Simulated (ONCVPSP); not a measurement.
# Building the ONCV potential for chromium (PBEsol, scalar-relativistic).

The input file (ONCVPSP 4.0.1):

```
# ATOM AND REFERENCE CONFIGURATION
# atsym  z   nc   nv     iexc    psfile
  Cr 24.00    3    3  -116133      upf
#
#   n    l    f
    1    0    2.00
    2    0    2.00
    2    1    6.00
    3    0    2.00
    3    1    6.00
    3    2    5.00
#
# PSEUDOPOTENTIAL AND OPTIMIZATION
# lmax
    2
#
#   l,   rc,      ep,       ncon, nbas, qcut
    0    1.05    0.00    3    6   10.10
    1    0.90    0.00    4    9    9.70
    2    0.90    0.00    4    8   11.20
#
# LOCAL POTENTIAL
# lloc, lpopt,  rc(5),   dvloc0
    2    5    0.90    0.00
#
# VANDERBILT-KLEINMAN-BYLANDER PROJECTORs
# l, nproj, debl
    0    2    2.00
    1    2    2.40
    2    0    2.60
#
# MODEL CORE CHARGE
# icmod, fcfact, rcfact
    1    0.20    0.00
#
# LOG DERIVATIVE ANALYSIS
# epsh1, epsh2, depsh
   -4.00    5.00    0.02
#
# OUTPUT GRID
# rlmax, drl
    6.00    0.01
#
# TEST CONFIGURATIONS
# ncnf
    4
# nvcnf
#   n    l    f
    4
    3    0    2.00
    3    1    6.00
    3    2    5.00
    4    0    1.00
#
    3
    3    0    2.00
    3    1    6.00
    3    2    4.00
#
    3
    3    0    2.00
    3    1    6.00
    3    2    3.00
#
    3
    3    0    2.00
    3    1    6.00
    3    2    6.00
#
```

Command:

```bash
oncvpsp.x < Cr.dat > Cr.out
```

Output (shortened: citation, most of the input echo, consistency checks and plot data are left out):

```
[... start of the log left out ...]
      PS_ref= -8.63465698D+01  PS_tst= -8.65992014D+01  dif= -2.53D-01
      PSP excitation error=  2.87D-05

Test configuration 2

   n   l     f        eae           eps        diff
   1   0  2.0000 -216.65984857
   2   0  2.0000  -25.27416270
   2   1  6.0000  -21.37622588
   3   0  2.0000   -3.48680026   -3.48733535   -5.35D-04
   3   1  6.0000   -2.43692961   -2.43748198   -5.52D-04
   3   2  4.0000   -0.83838043   -0.83836623    1.42D-05

    Total energies and differences
      AE_ref= -1.04920031D+03  AE_tst= -1.04861178D+03  dif=  5.89D-01
      PS_ref= -8.63465698D+01  PS_tst= -8.57580624D+01  dif=  5.89D-01
      PSP excitation error=  2.54D-05

Test configuration 3

   n   l     f        eae           eps        diff
   1   0  2.0000 -217.33256192
   2   0  2.0000  -25.97305106
   2   1  6.0000  -22.07282531
   3   0  2.0000   -4.13254810   -4.13378234   -1.23D-03
   3   1  6.0000   -3.07221374   -3.07346406   -1.25D-03
   3   2  3.0000   -1.43607880   -1.43564105    4.38D-04

    Total energies and differences
      AE_ref= -1.04920031D+03  AE_tst= -1.04748338D+03  dif=  1.72D+00
      PS_ref= -8.63465698D+01  PS_tst= -8.46298199D+01  dif=  1.72D+00
      PSP excitation error=  1.79D-04

Test configuration 4

sratom123: lschfb convergence ERROR n,l,iter=   3   2   4
```

The run stopped because the all-electron bound-state solver failed for one shell.

The run took about 2.1 s on one core of a shared server CPU.
